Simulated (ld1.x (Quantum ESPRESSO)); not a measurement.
# Cutoff test, C, TM

ld1.x (Quantum ESPRESSO) 7.5 input, shortened:

```
&input
   title='C', zed=6., rel=2, dft='BLYP', iswitch=3,
   config='[He] 2s2 2p2 3d-2', rel_dist='average'
 /
 &inputp
   pseudotype=2, tm=.true., lloc=-1, rcloc=2.40,
   nlcc=.true., new_core_ps=.true., rcore=1.15
 /
3
2S  1  0   2.00   0.00  1.15  1.15  0.0
2P  2  1   2.00   0.00  3.00  3.00  0.0
3D  3  2  -2.00   0.45  3.30  3.30  0.0
 &test
   configts(1)='2s2 2p2'
 /
```

Open shells are filled in proportion to 2j + 1 (rel_dist='average').

The pseudo-atom Hamiltonian at the reference potential is diagonalised in spherical Bessel functions j_l(qr) that vanish at 20 bohr, with q² up to the cutoff. All-electron valence levels (Ry): 2s -1.0004, 2p1/2 -0.3854, 2p3/2 -0.3848.

Problem. How do the lowest levels (Ry) of each channel move with the cutoff, and are there ghosts?

Solution.

| cutoff (Ry) | s #1 | s #2 | p1/2 #1 | p1/2 #2 | p3/2 #1 | p3/2 #2 | d3/2 #1 | d3/2 #2 | d5/2 #1 | d5/2 #2 | f #1 | f #2 | Σ f·Δε (mRy) |
| --- | --- | --- | --- | --- | --- | --- | --- | --- | --- | --- | --- | --- | --- |
| 8 | -0.9439 | -0.0208 | -0.2823 | 0.0287 | -0.2820 | 0.0287 | 0.0671 | 0.1688 | 0.0671 | 0.1688 | 0.1140 | 0.2466 | 318.7 |
| 18 | -0.9683 | -0.0211 | -0.3851 | 0.0253 | -0.3844 | 0.0253 | 0.0671 | 0.1688 | 0.0671 | 0.1688 | 0.1140 | 0.2466 | 64.8 |
| 30 | -0.9925 | -0.0216 | -0.3854 | 0.0253 | -0.3847 | 0.0253 | 0.0671 | 0.1688 | 0.0671 | 0.1688 | 0.1140 | 0.2466 | 15.8 |
| 50 | -0.9985 | -0.0217 | -0.3854 | 0.0253 | -0.3847 | 0.0253 | 0.0671 | 0.1688 | 0.0671 | 0.1688 | 0.1140 | 0.2466 | 3.8 |
| 70 | -0.9992 | -0.0217 | -0.3854 | 0.0253 | -0.3847 | 0.0253 | 0.0671 | 0.1688 | 0.0671 | 0.1688 | 0.1140 | 0.2466 | 2.4 |
| 110 | -1.0003 | -0.0217 | -0.3854 | 0.0253 | -0.3847 | 0.0253 | 0.0671 | 0.1688 | 0.0671 | 0.1688 | 0.1140 | 0.2466 | 0.1 |
| 400 | -1.0004 | -0.0217 | -0.3854 | 0.0253 | -0.3847 | 0.0253 | 0.0671 | 0.1688 | 0.0671 | 0.1688 | 0.1140 | 0.2466 | 0.0 |

Result: no extra level below or beside the all-electron valence levels (s, p1/2, p3/2, d3/2, d5/2, f tested); 10 mRy is reached at 35 Ry and 1 mRy at 90 Ry.

Its largest configuration-test error is +2552 meV.

Time and hardware: the run behind this took 4.6 s of wall time on one thread (processor not recorded).
